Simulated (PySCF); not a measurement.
C5H14N2Si.
Bonds: C1–C2, C2–C3, C3–N4, N4–C5, C5–C6, C6–N7, N7–Si8, N4–Si8. Hydrogens: H9, H10, H11 on C1; H12, H13 on C2; H14, H15 on C3; H16, H17 on C5; H18, H19 on C6; H20 on N7; H21, H22 on Si8.

Level: PBE0/pcSseg-1 in PySCF, non-relativistic, on one gas-phase PBE0-D3(BJ)/def2-SVP geometry that isn't relaxed in the solvent. The solvent is an IEF-PCM continuum (cavity from Bondi-type radii × 1.2). The model holds no explicit solvent molecules, cavitation or dispersion.

Gas phase at PBE0/pcSseg-1: HOMO -6.12 eV, LUMO 0.86 eV, dipole 0.78 D.

What does the continuum do to the energy, the frontier levels and the dipole at PBE0/pcSseg-1 in cyclohexane and acetonitrile?

| solvent | ε | E(solvent) − E(gas) (kJ/mol) | polarisation term (kJ/mol) | distortion of the solute (kJ/mol) | HOMO (eV) | LUMO (eV) | dipole (D) |
| --- | --- | --- | --- | --- | --- | --- | --- |
| cyclohexane | 2.017 | -5.01 | -5.19 | 0.18 | -6.10 | 0.89 | 0.88 |
| acetonitrile | 35.69 | -13.21 | -14.50 | 1.29 | -6.14 | 0.88 | 1.03 |

The first energy column is the sum of the next two and covers electrostatics alone. From cyclohexane to acetonitrile the lowering changes by a factor 2.64, Onsager's factor (ε − 1)/(2ε + 1) by 2.37 and ε itself by 17.7.

Which IAO charges (PBE0/pcSseg-1) respond most in acetonitrile (means over atoms taken as equivalent)?

```json
{"atoms": "H20", "environment": "N–H hydrogen", "gas (e)": "+0.256", "solvent (e)": "+0.271", "change": "+0.015"}
{"atoms": "N7", "environment": "silicon-bound nitrogen", "gas (e)": "-0.684", "solvent (e)": "-0.696", "change": "-0.012"}
{"atoms": "N4", "environment": "silicon-bound nitrogen", "gas (e)": "-0.517", "solvent (e)": "-0.523", "change": "-0.006"}
{"atoms": "H21/H22", "environment": "Si–H hydrogen", "gas (e)": "-0.170", "solvent (e)": "-0.176", "change": "-0.006"}
{"atoms": "H18/H19", "environment": "methylene hydrogen", "gas (e)": "+0.122", "solvent (e)": "+0.127", "change": "+0.005"}
{"atoms": "H14/H15", "environment": "methylene hydrogen", "gas (e)": "+0.110", "solvent (e)": "+0.114", "change": "+0.004"}
{"atoms": "C1", "environment": "methyl carbon", "gas (e)": "-0.408", "solvent (e)": "-0.412", "change": "-0.004"}
{"atoms": "H16/H17", "environment": "methylene hydrogen", "gas (e)": "+0.117", "solvent (e)": "+0.120", "change": "+0.003"}
{"atoms": "C3", "environment": "sp3 carbon bound to nitrogen", "gas (e)": "-0.131", "solvent (e)": "-0.134", "change": "-0.003"}
{"atoms": "C5", "environment": "sp3 carbon bound to nitrogen", "gas (e)": "-0.139", "solvent (e)": "-0.142", "change": "-0.003"}
{"atoms": "C6", "environment": "sp3 carbon bound to nitrogen", "gas (e)": "-0.136", "solvent (e)": "-0.138", "change": "-0.002"}
{"atoms": "H9/H10/H11", "environment": "methyl hydrogen", "gas (e)": "+0.137", "solvent (e)": "+0.139", "change": "+0.002"}
```

Cost: 3 timed runs behind this (PBE0/pcSseg-1 NMR shielding; inputs of 22 atoms) needed 19 to 27 s of wall time each, on one thread of AMD EPYC 9R45. The hosts were shared with other jobs, which can slow a run.
